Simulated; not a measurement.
Program: an electronic-structure code. Geometries: PBE0-D4/def2-TZVP. ΔE: electronic, gas phase. CBS: MP2 limit from def2 TZ/QZ plus the TZ coupled-cluster correction, frozen cores. Functionals use def2-TZVPP. B3LYP here is the variant with VWN-RPA as its local correlation; programs differ in this. Elements past krypton have def2 core potentials. For In outer-core shells are correlated without core-valence functions, which leaves a few kJ/mol of doubt a bond. One conformer a species, not always the lowest.

Consider the ligand exchange at the In–O bond: `[CH3][InH][O][SiH3]` + `CCO` → `CC[O][InH][CH3]` + `O[SiH3]`.

```
             level  ΔE (eV)
             B3LYP     0.28
SCS-MP2/def2-TZVPP     0.29
```

What does CCSD(T)/CBS give? (Estimate.)

The calculation gave: +0.26 eV. The listed levels differ from it by 0.02, 0.03 eV.

Largest T1 diagnostic among the species: 0.015.

Leaving LDA and LC-ωPBE aside and taking each functional with its dispersion term where it has one, the values, not all of them listed here, spread over 0.10 eV, from revPBE-D4 to BHLYP-D4. LDA lies −0.04 eV from PBE without D4. From BLYP to BHLYP (50 % exact exchange), in def2-TZVPP and without D4, ΔE moves by +0.08 eV. In def2-TZVPP, CCSD(T) changes the Hartree–Fock value by −0.12 eV (the triples alone add −0.02 eV) and MP2 changes it by −0.13 eV.

CCSD(T)/CBS has its own doubt, a few kJ/mol and more with outer-core shells, so smaller differences from it don't rank the levels.

Wall times of runs on species here (6 to 14 atoms): PBE0-D4/def2-TZVPP single point (4 runs), 1 to 6.5 s each on 2 threads, plus one NVIDIA H100 GPU for one of the runs; PBE0-D4/def2-TZVP vibrational analysis (4 runs), 22 to 98 s each on 2 threads, plus one NVIDIA H100 GPU for 2 of the runs. The processor was AMD EPYC 7R13 (where recorded). Some hosts and some GPUs were shared with other jobs. The program was a development build.
